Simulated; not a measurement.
Born–Oppenheimer molecular dynamics of C3H9BO3 (16 atoms, charge 0, multiplicity 1). It goes on from the last frame of an earlier run, with new velocities.

Method: RKS PBE-D4/6-31G.

- ensemble: NVT, Nosé–Hoover chain
- time step: 0.5 fs
- steps asked: 100
- set temperature: 500 K
- thermostat: time constant 100 fs, chain length 1
- seed: 288250

First frame:

```xyz
16
Properties=species:S:1:pos:R:3
C 1.010 -1.086 1.941
B 1.649 -0.276 0.774
C 0.885 0.367 -0.389
O -0.510 -0.277 -0.324
C -1.340 0.246 -1.305
O -1.274 1.696 -1.105
O -2.613 -0.218 -1.222
H 0.882 -0.507 2.858
H 1.748 -1.951 2.164
H -0.009 -1.508 1.689
H 2.805 0.085 0.710
H 0.786 1.495 -0.297
H 1.450 0.121 -1.363
H -0.900 -0.018 -2.375
H -2.028 2.029 -1.608
H -2.957 0.021 -0.256
```

Task: What does the run give?

Result: The run went to its last step.

```yaml
steps_done: 100
time_covered: 50 fs
mean_temperature_over_the_second_half: 439 K
spread_of_the_potential_energy_over_the_second_half: 9.2 meV per atom
mean_potential_energy_of_the_second_half_above_the_start: 7.5 meV per atom
```

The conserved energy stayed within 0.27 meV per atom of its start (net change -0.08 meV per atom), so the integration is sound. The mean temperature of the second half is 12 % below the set value. A run of 0.05 ps of so small a system gives no equilibrium averages. Limits of this set-up: no polarisation functions.

Task: What happens to the structure?

Result: The same pairs are bonded in the first frame and the last. Pairs count as bonded within 1.25 times the sum of covalent radii (0.12 Å more for H–H). Another seed would give other details.

Task: How do temperature and energy run in time?

Result: 
```tsv
time (fs)	T (K)	potential energy less start (eV)	conserved less start (meV/atom)
0.0	500	0.000	0.00
1.5	523	-0.043	-0.08
3.0	446	0.102	0.26
4.5	538	-0.071	-0.07
6.0	566	-0.119	0.00
7.5	502	-0.002	0.08
9.0	453	0.087	0.13
10.5	468	0.059	0.12
12.0	514	-0.026	-0.03
13.5	445	0.099	0.00
15.0	369	0.240	0.22
16.5	445	0.097	-0.12
18.0	409	0.166	0.08
19.5	362	0.251	0.12
21.0	380	0.220	0.18
22.5	490	0.020	0.01
24.0	512	-0.022	-0.14
25.5	378	0.227	0.27
27.0	425	0.138	-0.04
28.5	423	0.142	-0.06
30.0	292	0.383	0.20
31.5	281	0.404	0.22
33.0	421	0.148	0.07
34.5	534	-0.057	-0.07
36.0	502	0.005	0.11
37.5	534	-0.052	0.12
39.0	610	-0.193	-0.17
40.5	476	0.055	0.15
42.0	390	0.212	0.17
43.5	413	0.171	0.09
45.0	466	0.075	0.04
46.5	471	0.065	-0.09
48.0	378	0.240	0.26
49.5	461	0.086	0.00
```

Run time: 5.4 min on 1 thread of Arm Neoverse V2, with other jobs on the host, peak memory 0.14 GiB.
